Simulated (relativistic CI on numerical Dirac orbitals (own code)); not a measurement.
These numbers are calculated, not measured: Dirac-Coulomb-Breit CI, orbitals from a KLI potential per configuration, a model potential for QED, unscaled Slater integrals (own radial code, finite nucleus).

CI space (outside the closed core [Ar] 3d10): 4s2.4p6.4d8, 4s2.4p6.4d7.4f, 4s2.4p5.4d9, 4s2.4p5.4d8.4f, 4s.4p6.4d9, 4s.4p6.4d8.4f, 4s2.4p6.4d7.5s, 4s2.4p6.4d6.4f.5s, 4s2.4p6.4d7.5p, 4s2.4p5.4d8.5s, 4s2.4p6.4d6.5s.5p, 4s2.4p6.4d7.5f, 4p6.4d9.4f, 4s2.4p6.4d7.6p, 4s.4p6.4d8.5p, 4p6.4d9.5p, 4p6.4d10, 4p5.4d10.4f, 4p6.4d9.5s, 4p5.4d10.5s, 4p5.4d9.4f.5s. Double excitations out of closed p, d and f shells are left out; levels of such configurations are missing from the list, as are those of other unlisted configurations, and high levels can miss mixing partners.

At this charge energies of transitions that change n are usually good to better than 1 %, and those within a shell (Δn = 0) to a few per cent.

Outline of the computed level scheme of Lv LXXIII. Lowest level of each configuration: 4s2.4p6.4d8 3F_4 at 0.000 eV; 4s2.4p6.4d7.4f 3G°_4 at 393.507 eV; 4s2.4p5.4d9 3F°_4 at 541.134 eV.

Some strong electric-dipole decays among the lowest 45 levels: 4s2.4p6.4d7.4f 3G°_5 → 4s2.4p6.4d8 3F_4 (2.1e+12 s⁻¹); 4s2.4p6.4d7.4f 3F°_3 → 4s2.4p6.4d8 1D_2 (1.9e+12 s⁻¹); 4s2.4p6.4d7.4f 3D°_1 → 4s2.4p6.4d8 1S_0 (1.3e+12 s⁻¹); 4s2.4p6.4d7.4f 3F°_4 → 4s2.4p6.4d8 3F_4 (1.1e+12 s⁻¹); 4s2.4p5.4d9 1D°_2 → 4s2.4p6.4d8 1D_2 (1.1e+12 s⁻¹); 4s2.4p6.4d7.4f 3P°_1 → 4s2.4p6.4d8 1D_2 (8.0e+11 s⁻¹); 4s2.4p6.4d7.4f 3D°_2 → 4s2.4p6.4d8 1D_2 (6.2e+11 s⁻¹); 4s2.4p5.4d9 3F°_4 → 4s2.4p6.4d8 3F_4 (5.8e+11 s⁻¹).

LS names give the leading component of a level, which can be under half, so a name can repeat, a term be missing and a line seem to break the LS rules.

Cost: the run behind this took 2.6 s of wall time on one thread of Arm Neoverse V2. The host was shared, so the time is rough.
